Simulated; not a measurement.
All-electron atom: U+ in [Rn] 5f3 7s2. Calculated with a radial shooting solver on a logarithmic mesh with Libxc functionals: scalar-relativistic Kohn-Sham, Slater X-alpha with alpha = 0.916, spin-polarised, spherical densities, finite nucleus; open shells are filled with parallel spins first (spin-orbit coupling, left out, can overturn this in heavy ions); Fermi nuclear charge, rms radius 5.8571 fm.

Unscreened Slater integrals over Kohn-Sham orbitals (hartree). They are taken over the spin-up orbitals.

| integral | value |
|---|---|
| F0(7s,7s) | 0.25713 |
| F0(7s,5f) | 0.32130 |
| G3(7s,5f) | 0.022544 |
| F0(7s,6p) | 0.31149 |
| G1(7s,6p) | 0.032171 |
| F0(7s,6s) | 0.31912 |
| G0(7s,6s) | 0.014179 |
| F0(5f,5f) | 0.67557 |
| F2(5f,5f) | 0.33491 |
| F4(5f,5f) | 0.21760 |
| F6(5f,5f) | 0.15927 |
| F0(5f,6p) | 0.56592 |
| F2(5f,6p) | 0.26077 |
| G2(5f,6p) | 0.18275 |
| G4(5f,6p) | 0.13379 |
| F0(5f,6s) | 0.64138 |
| G3(5f,6s) | 0.21206 |
| F0(6p,6p) | 0.51220 |
| F2(6p,6p) | 0.28042 |
| F0(6p,6s) | 0.55709 |
| G1(6p,6s) | 0.34927 |
| F0(6s,6s) | 0.62261 |

Derived for the open shells (J is the average intra-shell exchange parameter used in DFT+U). 5f: F4/F2 = 0.650, F6/F2 = 0.476, J = (286 F2 + 195 F4 + 250 F6)/6435 = 0.02767 hartree.

Cost: the calculation behind this took 0.4 s of wall time on one thread (processor not recorded).
